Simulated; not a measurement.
Ge IV, configuration [Ne] 3s2 3p5.75 3d10 4s1 4f0.25 (fractional occupations, a model configuration). Calculated with a radial shooting solver on a logarithmic mesh with Libxc functionals: scalar-relativistic Kohn-Sham, PBE, spin-polarised, spherical densities, finite nucleus; open shells are filled with parallel spins first; Fermi nuclear charge, rms radius 4.0742 fm.

X-ray form factor f0, the Fourier transform of the density (f0(0) = 29):

| sin(theta)/lambda (1/angstrom) | f0 (electrons) |
|---|---|
| 0.05 | 28.649 |
| 0.1 | 27.782 |
| 0.15 | 26.622 |
| 0.2 | 25.247 |
| 0.25 | 23.730 |
| 0.3 | 22.152 |
| 0.4 | 19.041 |
| 0.5 | 16.198 |
| 0.6 | 13.753 |
| 0.8 | 10.173 |
| 1 | 8.057 |
| 1.25 | 6.625 |
| 1.5 | 5.765 |
| 2 | 4.423 |

The run behind this took 0.22 s of wall time on one thread (processor not recorded).
